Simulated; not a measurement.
A set of 12 reactions (redistribution), with CCSD(T)/CBS values in kJ/mol:

```csv
reaction,ΔE
`B[CH]([SiH3])[ZnH]` + `CBOC` → `C[BH][ZnH]` + `BC([SiH3])OC`,322.5
`O[SiH2]O[SiH](O)O` + `O[CH]1[SiH2][GeH2]1` → `O[SiH2]O[Si](O)(O)O` + `[CH2]1[SiH2][GeH2]1`,-243.6
`O[SiH2]O[SiH](O)O` + `O=[CH][GeH3]` → `O=C[SiH](O)O` + `O[SiH2][O][GeH3]`,91.9
`[AlH2][O][SiH2][AlH2]` + `[SiH3]C[O][AlH][SiH3]` → `[AlH2][SiH2][O][AlH][SiH3]` + `[AlH2][O]C[SiH3]`,-52.2
`[OH][Ge]([Cl])([Cl])[Cl]` + `[F][InH][SeH]` → `[Cl][Ge]([Cl])([Cl])[SeH]` + `[OH][InH][F]`,61.5
`ClC[SiH2][SbH2]` + `CS[SiH2]O` → `O[SiH2][SiH2]CCl` + `C[S][SbH2]`,74.7
`[SiH3][SiH](S)[AsH2]` + `F[SiH3]` → `[SiH3][AsH2]` + `F[SiH]([SiH3])S`,3.4
`[OH][Al]([OH])[SiH3]` + `CC(C)OB(O)F` → `C[CH](C)[Al]([OH])[OH]` + `OB(F)O[SiH3]`,-123.7
`O[SiH2]C([SiH3])Cl` + `FBOC[SiH3]` → `[SiH3]BOC[SiH3]` + `O[SiH2]C(F)Cl`,272.7
`N[Si@H](F)S[Si@@H](N)Cl` + `C[Si](N)(Cl)Cl` → `N[SiH](F)[Si](N)(Cl)Cl` + `CS[SiH](N)Cl`,144.8
`C=N[SiH](C)[SiH3]` + `[CH3][GeH2][I]` → `C[SiH]([SiH3])I` + `C=[N][GeH2][CH3]`,24.2
`OC([SiH3])[TeH]` + `NB(O)O[SiH3]` → `NB(O)[TeH]` + `OC([SiH3])O[SiH3]`,117.3
```

Calculated with an electronic-structure code (gas phase, PBE0-D4/def2-TZVP geometries, no zero-point term in ΔE). CCSD(T)/CBS is the MP2 limit (def2-TZVPP, def2-QZVPP) plus CCSD(T) − MP2 in def2-TZVPP, frozen cores. This one scheme is used for every species. Functionals use def2-TZVPP. def2 core potentials past Kr. For As, Ge, I, In, Sb, Se, Te outer-core shells are correlated without core-valence functions, which leaves a few kJ/mol of doubt a bond. Scalar relativity is left out up to krypton. One conformer a species, not always the lowest. Close contacts that the SMILES don't draw, and that count in the energies: H···Al 1.82 Å in `[AlH2][SiH2][O][AlH][SiH3]`.

**Question.** Give the mean, mean absolute and largest difference (level minus CCSD(T)/CBS, kJ/mol) for: r2SCAN-D4, PBE0-D4, ωB97X-V, ωB97M-V, B2PLYP, PBE, r2SCAN, HF/def2-TZVPP, MP2/def2-TZVPP, CCSD(T)/def2-TZVPP, HF/def2-QZVPP, MP2/def2-QZVPP, MP2/CBS(def2), CCSD/CBS(def2). (Estimate.)

**Answer.** The program gave:
```
             level  mean  mean absolute  largest
         r2SCAN-D4  -2.2            6.3    -16.5
           PBE0-D4  -3.2            8.6     16.3
           ωB97X-V  -2.3            7.0    -13.2
           ωB97M-V  -1.1            4.3     -9.6
            B2PLYP   0.7            4.1     17.0
               PBE  -6.5           15.0    -31.6
            r2SCAN  -2.2            6.3    -15.4
     HF/def2-TZVPP   7.7           12.7     63.4
    MP2/def2-TZVPP   2.5            6.6     15.2
CCSD(T)/def2-TZVPP   0.2            2.1     -4.9
     HF/def2-QZVPP   7.8           13.1     63.7
    MP2/def2-QZVPP   2.3            6.9     16.1
     MP2/CBS(def2)   2.2            7.3     16.7
    CCSD/CBS(def2)   1.2            2.2     10.1
```

The largest T1 diagnostic in the set is 0.017, for `[OH][InH][F]` (customary mark 0.02).

CCSD(T)/CBS is a level of theory with its own doubt, and the functionals carry their triple-zeta basis error, so these figures describe this set and don't rank the functionals.

Wall-clock times of runs on species here (5 to 15 atoms): PBE0-D4/def2-TZVPP single point (47 runs), 0.55 to 16 s each on 2 to 4 threads, plus one NVIDIA H100 GPU for 6 of the runs; wB97X-V/def2-TZVPP single point (47 runs), 2 to 18 s each on 2 to 4 threads, plus one NVIDIA H100 GPU for 6 of the runs; wB97M-V/def2-TZVPP single point (47 runs), 2.7 to 26 s each on 2 to 4 threads, plus one NVIDIA H100 GPU for 6 of the runs; CCSD(T)/def2-QZVPP single point (3 runs), 10 to 13 s each on 2 threads, plus one NVIDIA H100 GPU for 2 of the runs; PBE0-D4/def2-TZVP relaxation (47 runs), 2.8 s to 4.3 min each on 2 to 4 threads, plus one NVIDIA H100 GPU for 6 of the runs; CCSD(T)/def2-TZVPP single point (45 runs), 1.4 s to 22 min each on 2 to 4 threads, plus one NVIDIA H100 GPU for 8 of the runs. They ran on various AMD EPYC, Arm Neoverse and Intel Xeon processors (where recorded). Some hosts and some GPUs were shared, and the program was a development build.
